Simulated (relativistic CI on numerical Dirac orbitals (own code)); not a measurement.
**Inner-shell lines of Mt91+**

Method of calculation: Dirac-Coulomb-Breit CI, KLI orbitals optimised for each configuration, a model potential for QED, unscaled Slater integrals (own radial code, finite nucleus).

Configuration list (outside the closed core 1s2 2s2 3s2 3p6): 2p⁶, 2p⁵3d, 2p⁵4s, 2p⁵4d. Levels of other configurations are missing.

The table holds the strongest lines. The upper levels have an inner-shell vacancy. Auger decay, open to those above the ionisation limit, is not computed, and radiative decays to configurations outside the model are missing too. Absolute energies can be off by a few tenths of a per cent, so close lines can change order. LS names give the leading component, which can be well under half, for lower levels too. Brackets number the levels in order of energy.

```json
{"E (eV)": "20178.3", "Upper": "2p⁵3d ³P°1 [4]", "Lower": "2p⁶ ¹S0 [1]", "A (s⁻¹)": "9.98e+14", "gA (s⁻¹)": "2.99e+15"}
{"E (eV)": "20709.5", "Upper": "2p⁵3d ¹P°1 [9]", "Lower": "2p⁶ ¹S0 [1]", "A (s⁻¹)": "1.28e+16", "gA (s⁻¹)": "3.84e+16"}
{"E (eV)": "25280.1", "Upper": "2p⁵4s ¹P°1 [11]", "Lower": "2p⁶ ¹S0 [1]", "A (s⁻¹)": "3.60e+14", "gA (s⁻¹)": "1.08e+15"}
{"E (eV)": "26602.0", "Upper": "2p⁵4d ³P°1 [14]", "Lower": "2p⁶ ¹S0 [1]", "A (s⁻¹)": "3.19e+14", "gA (s⁻¹)": "9.57e+14"}
{"E (eV)": "26812.3", "Upper": "2p⁵4d ¹P°1 [19]", "Lower": "2p⁶ ¹S0 [1]", "A (s⁻¹)": "4.25e+15", "gA (s⁻¹)": "1.27e+16"}
{"E (eV)": "29510.2", "Upper": "2p⁵3d ³D°1 [21]", "Lower": "2p⁶ ¹S0 [1]", "A (s⁻¹)": "9.05e+15", "gA (s⁻¹)": "2.72e+16"}
{"E (eV)": "34590.8", "Upper": "2p⁵4s ³P°1 [24]", "Lower": "2p⁶ ¹S0 [1]", "A (s⁻¹)": "9.81e+13", "gA (s⁻¹)": "2.94e+14"}
{"E (eV)": "35926.8", "Upper": "2p⁵4d ³D°1 [27]", "Lower": "2p⁶ ¹S0 [1]", "A (s⁻¹)": "3.46e+15", "gA (s⁻¹)": "1.04e+16"}
```

Cost: the run behind this took 0.21 s of wall time on one thread (processor not recorded).
